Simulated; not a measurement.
Results of a calculation; reference values are marked as such.
Removal energies from the dubnium ion Db13+, [Xe] 4f14 5d10 5f13 6s1, by Delta-SCF beside the eigenvalue of the level emptied. Level of theory: non-relativistic Kohn-Sham, PBE, spin-polarised, spherical densities, point nucleus (a radial shooting solver on a logarithmic mesh with Libxc functionals). Open shells are filled with parallel spins first.

removed from,final configuration,Delta-SCF (eV),-eigenvalue (eV)
6s,[Xe] 4f14 5d10 5f13,249.96,241.02
5f,[Xe] 4f14 5d10 5f12 6s1,255.08,242.15
5d,[Xe] 4f14 5d9 5f13 6s1,410.01,395.71
5p,[Kr] 4d10 4f14 5s2 5p5 5d10 5f13 6s1,533.58,518.70

Cost: 5 timed runs behind this took 0.32 to 0.34 s of wall time each (median 0.33 s), on one thread (processor not recorded).
